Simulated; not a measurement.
A set of 12 reactions (group exchange), with CCSD(T)/CBS values in kJ/mol:

```csv
reaction,ΔE
`C[Se]CO` + `[F][GaH][F]` → `C[Se][Ga]([F])[F]` + CH₃OH,-119.7
`F[CH](F)[GeH3]` + `C=C/C=C\F` → `F/C=[CH]/[GeH3]` + `C=CC(F)F`,-25.6
`CBCO` + `[AlH3]` → `OC[BH][AlH2]` + CH₄,30.8
`CO[SiH](Cl)OC` + `N[SiH](F)P` → `C[Si](N)(F)P` + `CO[SiH](O)Cl`,-111.5
`F[CH](F)[GeH3]` + `C=C` → `C=CC(F)F` + GeH₄,-23.9
`B/C=C(\F)C=C` + `[BH2][GaH][F]` → `[BH2][Ga]([BH2])[F]` + `C=CC(=C)F`,48.5
`CC(F)C=N` + `BN` → `N=CBN` + `CCF`,-12.8
`C[Se]C#N` + `BCl` → `C[Se]BCl` + `C#N`,-109.9
`FCCOC(F)(F)F` + `C=C` → `C=CCOC(F)(F)F` + `CF`,-0.8
`F[CH](F)[GeH3]` + `COBC=O` → `O=C[BH][GeH3]` + `COC(F)F`,125.8
`BC=C=C=S` + `C=[CH][AlH][F]` → `B[C](=C)[AlH][F]` + `C=C=C=S`,2.8
`[OH][GeH2][CH2][SiH](O)Cl` + `O[SiH2]F` → `O[Si@H](Cl)C[Si@@H](O)F` + `[OH][GeH3]`,-6.3
```

Program: an electronic-structure code. Geometries: PBE0-D4/def2-TZVP. ΔE: electronic, gas phase. CCSD(T)/CBS adds triple-zeta CCSD(T) − MP2 to the extrapolated MP2 energy (def2 sets, frozen cores). This one scheme is used for every species. Double bonds are as drawn, so ΔE can hold a change between cis and trans. Functionals use def2-TZVPP. For Ga, Ge, Se outer-core shells are correlated without core-valence functions, which leaves a few kJ/mol of doubt a bond. Scalar relativity is left out up to krypton. Each species was taken in one conformer, which may not be the lowest.

Q: Give the mean, mean absolute and largest difference (level minus CCSD(T)/CBS, kJ/mol) for: PBE-D4, r2SCAN-D4, ωB97X-V, B2PLYP, PBE, r2SCAN, PBE0, HF/def2-TZVPP, MP2/def2-TZVPP, CCSD/def2-TZVPP, HF/def2-QZVPP, SCS-MP2/def2-QZVPP, MP2/CBS(def2), CCSD/CBS(def2). (An estimate is asked.)

A: the program gave:
```csv
level,mean,mean absolute,largest
PBE-D4,0.6,6.3,-16.1
r2SCAN-D4,0.1,5.3,-17.0
ωB97X-V,1.7,4.1,9.5
B2PLYP,2.6,3.3,9.1
PBE,1.1,6.2,16.0
r2SCAN,0.2,5.1,-16.8
PBE0,0.0,4.1,-11.3
HF/def2-TZVPP,2.3,8.4,18.1
MP2/def2-TZVPP,1.2,3.2,10.2
CCSD/def2-TZVPP,0.8,2.1,6.0
HF/def2-QZVPP,2.7,8.8,18.9
SCS-MP2/def2-QZVPP,2.4,3.0,8.2
MP2/CBS(def2),0.5,2.8,7.9
CCSD/CBS(def2),0.0,1.5,3.7
```

The largest T1 diagnostic in the set is 0.019, for `C=C=C=S` (customary mark 0.02).

CCSD(T)/CBS is a level of theory with its own doubt, and the functionals carry their triple-zeta basis error, so these figures describe this set and don't rank the functionals.

Wall times of runs on species here (3 to 13 atoms): PBE-D4/def2-TZVPP single point (44 runs), 0.3 to 23 s each on 2 to 4 threads, plus one NVIDIA H100 GPU for 5 of the runs; wB97X-V/def2-TZVPP single point (44 runs), 0.75 to 22 s each on 2 to 4 threads, plus one NVIDIA H100 GPU for 5 of the runs; MP2/def2-QZVPP single point (33 runs), 3.5 to 42 s each on 2 to 4 threads, plus one NVIDIA H100 GPU for 6 of the runs; PBE0-D4/def2-TZVP vibrational analysis (32 runs), 1.7 s to 3.6 min each on 2 to 4 threads, plus one NVIDIA H100 GPU for one of the runs. They ran on various AMD EPYC, Arm Neoverse and Intel Xeon processors (where recorded). Some hosts and some GPUs were shared with other jobs. The program was a development build.
